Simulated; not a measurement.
Isolated molecules relaxed with PBE0-D4/def2-TZVP; ΔE leaves out vibrations. CBS: MP2 limit from def2 TZ/QZ plus the TZ coupled-cluster correction, frozen cores. This one scheme is used for every species. For Se outer-core shells are correlated without core-valence functions, which leaves a few kJ/mol of doubt a bond. Scalar relativity is left out up to krypton. One conformer a species, not always the lowest.

Consider the formal exchange of groups at the Se–C bond: `B[Se]C=O` + ethylene → `B[Se]C=C` + `C=O`.

```json
{"species": "`B[Se]C=O`", "CCSD(T)/CBS(def2) energy (Eh)": "-2540.51661"}
{"species": "`C=C`", "CCSD(T)/CBS(def2) energy (Eh)": "-78.48111"}
{"species": "`B[Se]C=C`", "CCSD(T)/CBS(def2) energy (Eh)": "-2504.59221"}
{"species": "`C=O`", "CCSD(T)/CBS(def2) energy (Eh)": "-114.39408"}
```

Work out ΔE.

ΔE = (-2504.59221) + (-114.39408) − (-2540.51661) − (-78.48111) = 0.01143 Eh = +30.0 kJ/mol.

Largest T1 diagnostic among the species: 0.016.

From BLYP to BHLYP (50 % exact exchange), in def2-TZVPP and without D4, ΔE moves by −11.0 kJ/mol. Leaving LDA and LC-ωPBE aside and taking each functional with its dispersion term where it has one, the values, not all of them listed here, spread over 11.6 kJ/mol, from BHLYP-D4 to r2SCAN-D4.

Wall times of runs on species here (4 to 9 atoms): PBE0-D4/def2-TZVPP single point (4 runs), 0.35 to 4.1 s each; PBE0-D4/def2-TZVP vibrational analysis (4 runs), 4 s to 2.9 min each. They ran on 2 threads of various AMD EPYC and Arm Neoverse processors (where recorded). Some hosts were shared, so the times are rough. The program was a development build.
